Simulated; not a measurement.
The numbers below are computed, except where a source is named.
Species: Cs+. Configuration: [Xe]. Code: a radial shooting solver on a logarithmic mesh with Libxc functionals. Model: scalar-relativistic Kohn-Sham, TASK exchange with Perdew-Wang LDA correlation, spin-unpolarised, spherical densities, finite nucleus; meta-GGA in the generalised Kohn-Sham scheme; Fermi nuclear charge, rms radius 4.8041 fm.

Normalised radial functions P(r) = r R(r), r in bohr:

```
   r/bohr * 3p, o 5s, + 5p (the largest magnitude, 1.96, reaches the edge; | marks zero, & curves that meet)
 0.001211                             &
  0.00185                             &o
 0.002827                             &o
  0.00432                             +&
 0.006601                             +*o
  0.01009                             + &
  0.01541                             |+o  *
  0.02355                             |&      *
  0.03599                             o +          *
  0.05499                           o | +             *
  0.08403                          o  | +         *
   0.1284                          * +o
   0.1962       *                 +   |   o
   0.2998  *                        + | o
   0.4581               *        o    |   +
   0.7001                         o*  |   +
     1.07                         +   *      o
    1.622                  +          *           o
    2.478                    +        *      o
    3.786                          +  * o
    5.786                             &
```

3p: eigenvalue -999.63 eV, 1 radial node at r = 0.121 bohr, <r> = 0.297 bohr, 90 % of the charge inside 0.446 bohr. 5s: eigenvalue -33.723 eV, 4 radial nodes at r = 0.0323, 0.128, 0.340, 0.826 bohr, <r> = 1.75 bohr, 90 % of the charge inside 2.55 bohr. 5p: eigenvalue -19.524 eV, 3 radial nodes at r = 0.114, 0.342, 0.891 bohr, <r> = 2.05 bohr, 90 % of the charge inside 3.01 bohr.

Timing: the run behind this took 0.17 s of wall time on one thread (processor not recorded).
